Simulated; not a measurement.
Two members of one family (Series AlCl2X), computed with an electronic-structure code in the gas phase. Binding counts from free atoms in the multiplicity of their measured ground term, without zero-point energy. A dash marks a value that wasn't run or was left out as unsound. The structures are stationary points that may keep the symmetry of their start.

First: AlCl2(NCS) (singlet, charge 0, PBE-D4/def2-SVP geometry).

```csv
atom,x (Å),y (Å),z (Å)
Al1,-0.815,0.278,-0.851
Cl2,-0.165,0.883,-2.743
Cl3,-2.853,0.148,-0.410
N4,0.379,-0.130,0.396
C5,1.195,-0.408,1.249
S6,2.259,-0.771,2.359
```

| level | HOMO (eV) | LUMO (eV) | gap (eV) | vertical IE (eV) | vertical triplet (eV) | binding per atom (eV) |
| --- | --- | --- | --- | --- | --- | --- |
| LDA (SPW92)/def2-TZVP | -6.84 | -2.88 | 3.97 | – | – | 4.92 |
| PBE-D4/def2-TZVP | -6.65 | -2.60 | 4.05 | 9.56 | 4.00 | 4.40 |
| r2SCAN-D4/def2-TZVP | -6.93 | -2.38 | 4.55 | – | 4.05 | 4.27 |
| PBE0-D4/def2-SVP | -7.73 | -1.74 | 5.99 | – | – | 4.26 |
| PBE0-D4/def2-TZVP | -7.79 | -1.85 | 5.95 | 9.84 | 4.05 | 4.24 |

Second: AlCl2(NCO) (singlet, charge 0, PBE-D4/def2-SVP geometry).

```xyz
6

Al   -0.048   -0.015   -1.135
Cl   -0.308    1.773   -2.189
Cl    0.124   -1.827   -2.162
N     0.027    0.007    0.627
C     0.078    0.023    1.840
O     0.127    0.039    3.018
```

**Question.** What does the change do? Estimate second minus first.

**Answer.** 
```json
{"level": "LDA (SPW92)/def2-TZVP", "Δ HOMO (eV)": "-1.01", "Δ LUMO (eV)": "0.37", "Δ gap (eV)": "1.37", "Δ vertical IE (eV)": "–", "Δ vertical triplet (eV)": "–", "Δ binding per atom (eV)": "0.46"}
{"level": "PBE-D4/def2-TZVP", "Δ HOMO (eV)": "-0.97", "Δ LUMO (eV)": "0.41", "Δ gap (eV)": "1.38", "Δ vertical IE (eV)": "0.89", "Δ vertical triplet (eV)": "1.42", "Δ binding per atom (eV)": "0.40"}
{"level": "r2SCAN-D4/def2-TZVP", "Δ HOMO (eV)": "-1.03", "Δ LUMO (eV)": "0.51", "Δ gap (eV)": "1.54", "Δ vertical IE (eV)": "–", "Δ vertical triplet (eV)": "1.63", "Δ binding per atom (eV)": "0.37"}
{"level": "PBE0-D4/def2-SVP", "Δ HOMO (eV)": "-1.21", "Δ LUMO (eV)": "0.44", "Δ gap (eV)": "1.65", "Δ vertical IE (eV)": "–", "Δ vertical triplet (eV)": "–", "Δ binding per atom (eV)": "0.40"}
{"level": "PBE0-D4/def2-TZVP", "Δ HOMO (eV)": "-1.25", "Δ LUMO (eV)": "0.44", "Δ gap (eV)": "1.69", "Δ vertical IE (eV)": "1.18", "Δ vertical triplet (eV)": "1.87", "Δ binding per atom (eV)": "0.37"}
```

Cost: 22 timed runs behind this (inputs of 6 atoms) took 1.5 to 50 s of wall time each (median 5.8 s), on 2 to 4 threads of AMD EPYC 7R13 or Intel Xeon at 2.5 GHz. Among them: PBE0-D4/def2-SVP single point (2 runs), 1.6 to 2 s each; PBE-D4/def2-TZVP single point (6 runs), 2.3 to 14 s each; PBE-D4/def2-SVP relaxation (2 runs), 6.5 to 7 s each; r2SCAN-D4/def2-TZVP single point (4 runs), 5.5 to 33 s each; PBE0-D4/def2-TZVP single point (6 runs), 4.7 to 50 s each. Launch command of the longest: `dft run in.yaml --threads 4 --pin off --events-out ev --progress --plain --max-ram 4787MiB`. Each time covers all that its run computed. The hosts were shared, and the program was a development build.
